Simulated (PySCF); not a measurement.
Isomers of H6O2Si3. Gas-phase values, no solvent. One relaxed conformer stands for each flexible species; it need not be the lowest. Strings in code marks are SMILES.

The numbers are results of ωB97X-D3(BJ)/def2-TZVP // B3LYP-D3(BJ)/def2-TZVP run with PySCF, not measurements. All candidates: neutral, multiplicity 1. Delta-SCF ions had no search for a lower state. Excitations are Tamm–Dancoff values on a coarser integration grid. The basis has no diffuse functions, so Rydberg states are missing or too high.

```json
{
 "vertical ionisation energy (Delta-SCF)": "9.77 eV",
 "HOMO": "-9.97 eV",
 "T1 excitation (TDA)": "3.29 eV"
}
```

Q: Name which member has these values.
A. `O[SiH](O)[SiH]=[SiH2]`
B. `O=[SiH][Si@@H](O)[SiH3]` (O–Si–Si–Si torsion 119°, Si–Si–O–H torsion -2°)
C. `O[SiH]1[SiH2]O[SiH2]1` (H–O–Si–Si torsion 44°)
D. `O=[SiH]O[SiH2][SiH3]` (O–Si–O–Si torsion 0°, Si–O–Si–Si torsion 0°)

A: B, `O=[SiH][Si@@H](O)[SiH3]` (O–Si–Si–Si torsion 119°, Si–Si–O–H torsion -2°). The others give `O[SiH](O)[SiH]=[SiH2]`: 7.84 eV, -8.04 eV, 1.71 eV; `O=[SiH]O[SiH2][SiH3]` (O–Si–O–Si torsion 0°, Si–O–Si–Si torsion 0°): 10.51 eV, -10.67 eV, 5.42 eV; `O[SiH]1[SiH2]O[SiH2]1` (H–O–Si–Si torsion 44°): 9.07 eV, -9.24 eV, 4.15 eV
